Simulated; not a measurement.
Born–Oppenheimer molecular dynamics of Cl2FGeH (5 atoms, charge 0, multiplicity 1). It starts from a relaxed structure.

Theory: RKS B3LYP-D4/def2-SVP.

| Property | Result |
| --- | --- |
| ensemble | NVT, Nosé–Hoover chain |
| time step | 1 fs |
| steps asked | 250 |
| set temperature | 400 K |
| thermostat | time constant 100 fs, chain length 3 (defaults) |
| seed | 590237 |

First frame:

```xyz
5
Properties=species:S:1:pos:R:3
Ge -0.005 -0.009 -0.057
F 0.016 0.027 1.674
Cl 2.038 0.024 -0.708
Cl -0.998 1.777 -0.709
H -0.734 -1.272 -0.515
```

(1) What does the run give?

(2) What happens to the structure?

(3) How do temperature and energy run in time?

## Answers

(1) All steps were run.

- steps done: 250
- time covered: 250 fs
- mean temperature over the second half: 386 K
- spread of the potential energy over the second half: 11.9 meV per atom
- mean potential energy of the second half above the start: 32.8 meV per atom

The conserved energy stayed within 0.2 meV per atom of its start (net change 0.086 meV per atom), so the integration is sound. A run of 0.25 ps of so small a system gives no equilibrium averages.

(2) The same pairs are bonded in the first frame and the last. Pairs count as bonded within 1.25 times the sum of covalent radii (0.12 Å more for H–H). The details hang on the random start.

(3) 
| time (fs) | T (K) | potential energy less start (eV) | conserved less start (meV/atom) |
| --- | --- | --- | --- |
| 0 | 400 | 0.000 | 0.00 |
| 20 | 230 | 0.067 | 0.03 |
| 40 | 227 | 0.073 | 0.05 |
| 60 | 75 | 0.138 | 0.08 |
| 80 | 199 | 0.107 | 0.09 |
| 100 | 175 | 0.137 | 0.09 |
| 120 | 333 | 0.106 | 0.08 |
| 140 | 416 | 0.095 | 0.04 |
| 160 | 610 | 0.053 | 0.02 |
| 180 | 409 | 0.155 | 0.11 |
| 200 | 322 | 0.211 | 0.14 |
| 220 | 209 | 0.266 | 0.16 |
| 240 | 391 | 0.206 | 0.16 |

Run time: 8.8 min on 2 threads of Arm Neoverse V1, on a shared host, peak memory 0.18 GiB.
